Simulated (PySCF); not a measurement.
Some cells of this table were withheld.

```
no.             species (SMILES)  atoms  electrons  dipole moment (D)  HOMO energy (eV)  LUMO energy (eV)  smallest rotational constant (GHz)
  1                C=CCP(C)C1CC1     21         70               1.17             -6.63              0.29                               0.808
  2                   N#Cc1ccsc1     10         56               4.22             -7.68             -1.53                               1.246
  3       C=C(C)/P=P/[C@@H](C)CC     23         86               0.17             -6.73                 ?                               0.487
  4    C#C[SiH2]CN[SiH2]C(F)(F)F     18         94               3.07             -7.07                 ?                               0.384
  5        CC(=O)C[SiH2]C[SiH2]O     20         80               2.80             -7.24                 ?                               0.629
  6               CC=C=PC(C)(C)C     21         70               1.72             -6.73             -1.17                               0.903
  7              NCC(CN)N[SiH2]F     20         74               1.89             -6.47                 ?                               0.821
  8       C=C(OC)C(F)(F)C(F)(F)F     16         88               3.70             -7.56             -0.24                               0.799
  9  FC(F)(F)p1p([SiH3])p1[SiH3]     15        112               1.60             -7.24                 ?                               0.454
```

Levels: PBE0/pcSseg-1 for dipole moment, HOMO energy and LUMO energy; GFN2-xTB for smallest rotational constant. Geometries: GFN2-xTB. Species are written as SMILES; each is one conformer at its optimised geometry, gas phase, non-relativistic unless stated. Electronic properties by PySCF.

The conformers computed, where there is a choice (atom-mapped SMILES and torsion angles):
- `[CH2:1]=[CH:2][CH2:3][P:4]([CH3:5])[CH:6]1[CH2:7][CH2:8]1`: C1–C2–C3–P4 111°, C2–C3–P4–C5 -73°, C3–P4–C6–C7 -94°
- `[CH2:1]=[C:2]([CH3:3])/[P:4]=[P:5]/[C@@H:6]([CH3:7])[CH2:8][CH3:9]`: C1–C2–P4–P5 -179°, P4–P5–C6–C7 142°, P5–C6–C8–C9 174°
- `[CH:1]#[C:2][SiH2:3][CH2:4][NH:5][SiH2:6][C:7]([F:8])([F:9])[F:10]`: C2–Si3–C4–N5 55°, Si3–C4–N5–Si6 144°, C4–N5–Si6–C7 -176°, N5–Si6–C7–F8 76°
- `[CH3:1][CH:2]=[C:3]=[P:4][C:5]([CH3:6])([CH3:7])[CH3:8]`: C3–P4–C5–C6 -61°
- `[CH2:1]=[C:2]([O:3][CH3:4])[C:5]([F:6])([F:7])[C:8]([F:9])([F:10])[F:11]`: C1–C2–O3–C4 -1°, C1–C2–C5–F6 111°, C2–C5–C8–F9 -72°
- `[F:1][C:2]([F:3])([F:4])[p:5]1[p:6]([SiH3:7])[p:8]1[SiH3:9]`: F1–C2–P5–P6 70°

The conformers of `CC(=O)C[SiH2]C[SiH2]O` and `NCC(CN)N[SiH2]F` aren't listed.

What is the LUMO energy in row 3?

-2.48 eV.

Row 4: the LUMO energy?

-0.43 eV.

Row 5: the LUMO energy?

-0.49 eV.

What is the LUMO energy in row 7?

0.07 eV.

What is the LUMO energy in row 9?

-1.27 eV.

In the completed table, which rows hold the lowest and the highest dipole moment, and what is the mean?

Row 3 the lowest (0.17 D), row 2 the highest (4.22 D); the mean over the 9 rows is 2.26 D.

In the completed table, which rows hold the lowest and the highest smallest rotational constant, and what is the mean?

Row 4 the lowest (0.384 GHz), row 2 the highest (1.246 GHz); the mean over the 9 rows is 0.726 GHz.

What is the HOMO–LUMO gap, row by row?

row 1: 6.92, row 2: 6.15, row 3: 4.25, row 4: 6.64, row 5: 6.75, row 6: 5.56, row 7: 6.54, row 8: 7.32, row 9: 5.97 eV.

Time and hardware: 9 timed runs behind this (PBE0/pcSseg-1 NMR shielding; inputs of 10 to 23 atoms) needed 13 s to 2.4 min of wall time each (median 59 s), on one thread of various Arm Neoverse and Intel Xeon processors (where recorded). Some hosts were shared with other jobs, which can slow a run.
